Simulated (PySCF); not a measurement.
Species: (Me)2Al-O-SiH3, C2H9AlOSi.
Bonds: Al1–C2, Al1–C3, Al1–O4, O4–Si5. Hydrogens: H6, H7, H8 on C2; H9, H10, H11 on C3; H12, H13, H14 on Si5.

Computed by this run: PySCF 2.14.0, PBE0-D3(BJ)/def2-SVP geometry optimisation, gas phase; density fitting, grid level 1; the optimiser is geomeTRIC in internal coordinates, started from a GFN2-xTB structure with every atom displaced at random (about 0.03 Å).

Geometry at step 1:
```
atom  x, y, z in Å
Al1     0.2361   -0.5655    0.0563
C2     -0.9927   -1.8246    0.9087
C3      1.9503   -1.0191   -0.7278
O4     -0.2586    1.0791   -0.0731
Si5    -0.9062    2.5863   -0.1759
H6     -0.6306   -2.8627    0.8248
H7     -1.0796   -1.5895    1.9821
H8     -1.9928   -1.7499    0.4557
H9      1.9383   -1.1694   -1.8172
H10     2.3829   -1.9285   -0.2738
H11     2.6785   -0.2164   -0.5205
H12    -2.3929    2.5292   -0.3731
H13    -0.6661    3.3523    1.0938
H14    -0.2860    3.3349   -1.3168
```

**Question.** Give the atomic forces at this geometry.

**Answer.** 
```json
{"atom": "Al1", "Fx (eV/Å)": "-0.314", "Fy (eV/Å)": "0.243", "Fz (eV/Å)": "-0.182"}
{"atom": "C2", "Fx (eV/Å)": "0.344", "Fy (eV/Å)": "0.094", "Fz (eV/Å)": "-0.038"}
{"atom": "C3", "Fx (eV/Å)": "0.440", "Fy (eV/Å)": "-0.064", "Fz (eV/Å)": "0.355"}
{"atom": "O4", "Fx (eV/Å)": "-0.008", "Fy (eV/Å)": "-0.192", "Fz (eV/Å)": "0.058"}
{"atom": "Si5", "Fx (eV/Å)": "0.031", "Fy (eV/Å)": "-0.039", "Fz (eV/Å)": "0.125"}
{"atom": "H6", "Fx (eV/Å)": "-0.093", "Fy (eV/Å)": "0.025", "Fz (eV/Å)": "-0.017"}
{"atom": "H7", "Fx (eV/Å)": "-0.134", "Fy (eV/Å)": "-0.015", "Fz (eV/Å)": "0.027"}
{"atom": "H8", "Fx (eV/Å)": "-0.075", "Fy (eV/Å)": "-0.045", "Fz (eV/Å)": "0.072"}
{"atom": "H9", "Fx (eV/Å)": "-0.095", "Fy (eV/Å)": "0.013", "Fz (eV/Å)": "-0.078"}
{"atom": "H10", "Fx (eV/Å)": "-0.112", "Fy (eV/Å)": "-0.047", "Fz (eV/Å)": "-0.093"}
{"atom": "H11", "Fx (eV/Å)": "-0.029", "Fy (eV/Å)": "0.083", "Fz (eV/Å)": "-0.115"}
{"atom": "H12", "Fx (eV/Å)": "0.074", "Fy (eV/Å)": "-0.016", "Fz (eV/Å)": "-0.064"}
{"atom": "H13", "Fx (eV/Å)": "0.037", "Fy (eV/Å)": "-0.038", "Fz (eV/Å)": "-0.095"}
{"atom": "H14", "Fx (eV/Å)": "-0.065", "Fy (eV/Å)": "-0.002", "Fz (eV/Å)": "0.044"}
```

The largest, 0.57 eV/Å, acts on C3; the rms over all components is 0.141 eV/Å. The forces sum to zero within rounding, as they must for an isolated molecule in no field.

**Question.** Give the force on C3 in Eh/bohr and in nN.

**Answer.** 0.569 eV/Å ÷ 51.422 = 0.01107 Eh/bohr, and 0.569 eV/Å × 1.602 = 0.91 nN.

**Question.** How far is this geometry from the end of the optimisation?

**Answer.** 0.023 eV above it, and 0.029 Å rms away after alignment. The bonds farthest from their final lengths, with half the difference of the two atoms' forces along the bond (positive lengthens):

```json
{"bond": "Al1–O4", "now (Å)": "1.722", "final (Å)": "1.711", "force along bond (eV/Å)": "-0.26"}
{"bond": "Al1–C3", "now (Å)": "1.939", "final (Å)": "1.949", "force along bond (eV/Å)": "+0.26"}
{"bond": "Si5–H13", "now (Å)": "1.502", "final (Å)": "1.496", "force along bond (eV/Å)": "-0.09"}
{"bond": "Al1–C2", "now (Å)": "1.955", "final (Å)": "1.950", "force along bond (eV/Å)": "-0.13"}
{"bond": "C3–H9", "now (Å)": "1.100", "final (Å)": "1.104", "force along bond (eV/Å)": "+0.21"}
{"bond": "Si5–H12", "now (Å)": "1.501", "final (Å)": "1.497", "force along bond (eV/Å)": "-0.01"}
```

The angle farthest from its final value is Al1–C3–H9, 115.0° against 109.9°.

Of the 2 listed bonds off by 0.010 Å or more, this force points towards the final length in 2.

The cost below is that of the whole optimisation. The run took 81 s on one thread of an Intel Xeon at 2.50 GHz, no GPU, shared host with 64 logical CPUs at a one-minute load of 62, and the process peaked at 0.49 GiB of memory.
